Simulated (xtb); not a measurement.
xtb input:

```bash
xtb mol.xyz --gfn 1 --opt tight --chrg 0 --uhf 0
```
mol.xyz:
```
2

K     -0.00000000    -0.00000000    -1.98622517
K      0.00000000     0.00000000     1.98622517
```

Which total energy does the run end on?

-0.67542 Eh (GFN1-xTB).
